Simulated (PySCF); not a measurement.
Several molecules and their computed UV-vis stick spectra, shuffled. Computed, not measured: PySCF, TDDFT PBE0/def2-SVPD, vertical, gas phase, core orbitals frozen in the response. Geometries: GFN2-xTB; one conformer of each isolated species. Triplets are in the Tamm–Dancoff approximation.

A. `C#CC(=O)OC`
B. `O=CN1C[C@H]1C(F)(F)F`
C. `N#C[C@H]1C=CCO1`
D. `O=C(F)C(F)(F)C(=O)F`

Lowest singlet levels (six at most, fewer where fewer were computed) with oscillator strengths:

1. 5.36 eV (f 0.017); 5.77 eV (f 0.001); 7.28 eV (f 0.001); 7.48 eV (f 0.017); 8.10 eV (f 0.017); 8.35 eV (f 0.002); T1 4.70 eV
2. 6.17 eV (f 0.053); 6.69 eV (f 0.012); 7.23 eV (f 0.009); 7.32 eV (f 0.036); 7.54 eV (f 0.072); 7.60 eV (f 0.006); T1 4.35 eV
3. 5.38 eV (f 0.003); 7.16 eV (f 0.226); 7.43 eV (f 0.006); 7.66 eV (f 0.028); 7.80 eV (f 0.026); 8.09 eV (f 0.067); T1 4.77 eV
4. 4.94 eV (f 0.000); 5.82 eV (f 0.000); 6.17 eV (f 0.087); 6.89 eV (f 0.092); 7.14 eV (f 0.000); 7.68 eV (f 0.000); T1 4.47 eV

**Question.** Match each spectrum to its molecule.

**Answer.** 1 = D, 2 = C, 3 = B, 4 = A.
- A: S1 at 4.94 eV, HOMO→LUMO (98%); Löwdin shares by element: HOMO oxygen 51%, carbon 42% or more; LUMO carbon 63% or more, oxygen 21% or more (atoms not listed hold the other 16%); HOMO -8.41 and LUMO -1.45 eV; point group Cs, 4 of its 6 listed states under f = 0.0005.
- B: S1 at 5.38 eV, HOMO→LUMO (85%), HOMO-1→LUMO (13%); Löwdin shares by element: HOMO oxygen 58%, nitrogen 16%, carbon 13% or more, hydrogen 6% or more; LUMO carbon 37% or more, oxygen 29%, nitrogen 14%, hydrogen 7% or more; HOMO -8.01 and LUMO -0.38 eV.
- C: S1 at 6.17 eV, HOMO→LUMO (85%), HOMO-1→LUMO (11%); Löwdin shares by element: HOMO carbon 47% or more, oxygen 23% (atoms not listed hold the other 30%); LUMO carbon 67% or more, nitrogen 6% (atoms not listed hold the other 26%); HOMO -7.87 and LUMO -0.59 eV.
- D: S1 at 5.36 eV, HOMO→LUMO (90%), HOMO-1→LUMO+1 (9%); Löwdin shares by element: HOMO oxygen 55%, carbon 17% or more (atoms not listed hold the other 28%); LUMO carbon 39% or more, oxygen 34% (atoms not listed hold the other 27%); HOMO -10.15 and LUMO -2.93 eV; point group C2.
B and D have S1 within 0.03 eV of each other; their strongest listed levels stand at 7.16 eV (f 0.226) and 8.10 eV (f 0.017).

Run times: 4 timed runs behind this (TDDFT PBE0/def2-SVPD; inputs of 9 to 13 atoms) took 14 to 76 s of wall time each, on one thread of Arm Neoverse V2 or Intel Xeon 6975P-C (where recorded). Some hosts were shared with other jobs.
